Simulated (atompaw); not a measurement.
# How hard is this zirconium PAW (atompaw) potential?

* Element: zirconium
* Generator: atompaw 4.2.0.5
* Type: PAW
* Functional: LDA (PW92)
* Relativity: scalar-relativistic
* Frozen core: [Ar] 3d10 4s2
* Valence charge: 10
* Reference configuration: 4p6 4d2 5s2 5p0
* Partial waves: 5s (bound): rc 2.60 bohr; 5s channel at 0.35 Ry: rc 2.65 bohr; 4p (bound): rc 1.75 bohr; 5p (bound, empty): rc 2.60 bohr; 4d (bound): rc 2.65 bohr; 4d channel at 0.95 Ry: rc 2.65 bohr
* Local potential: bessel scheme, radius 2.20 bohr
* Core correction: smooth core density matched at 2.15 bohr
* Augmentation charge: gaussian compensation charge, radius 2.45 bohr; PAW radius 2.65 bohr; waves and projectors: custom polynom2 7 10 vanderbiltortho

The pseudo-atom Hamiltonian at the reference potential is diagonalised in spherical Bessel functions j_l(qr) that vanish at 20 bohr, with q² up to the cutoff. All-electron valence levels (Ry): 5s -0.3373, 4p -2.3891, 5p -0.1137, 4d -0.2745.

Question: How do the lowest levels (Ry) of each channel move with the cutoff, and are there ghosts?

Answer:

```csv
cutoff (Ry),s #1,s #2,s #3,p #1,p #2,d #1,d #2,f #1,f #2,Σ f·Δε (mRy)
8,-9.6933,-0.3358,0.0035,-1.7026,-0.1112,-0.2356,0.0525,0.1032,0.2152,4199.8
12,-9.7529,-0.3370,0.0033,-2.3070,-0.1132,-0.2609,0.0516,0.1032,0.2152,520.6
21,-9.8139,-0.3372,0.0033,-2.3885,-0.1135,-0.2710,0.0512,0.1032,0.2152,10.4
30,-9.8201,-0.3372,0.0033,-2.3890,-0.1136,-0.2736,0.0511,0.1032,0.2152,2.4
45,-9.8315,-0.3373,0.0033,-2.3890,-0.1137,-0.2742,0.0511,0.1032,0.2152,0.9
55,-9.8354,-0.3373,0.0033,-2.3891,-0.1137,-0.2743,0.0511,0.1032,0.2152,0.6
400,-9.8398,-0.3373,0.0033,-2.3891,-0.1137,-0.2745,0.0511,0.1032,0.2152,0.0
```

Result: ghost state, extra bound levels that the all-electron valence spectrum of the same l lacks: s at -133.9 eV (a true bound ghost makes a file unfit for plane-wave use); 10 mRy is reached at 25 Ry and 1 mRy at 45 Ry.

Cost: the atompaw run behind this took 7.4 s of wall time on one thread (processor not recorded).
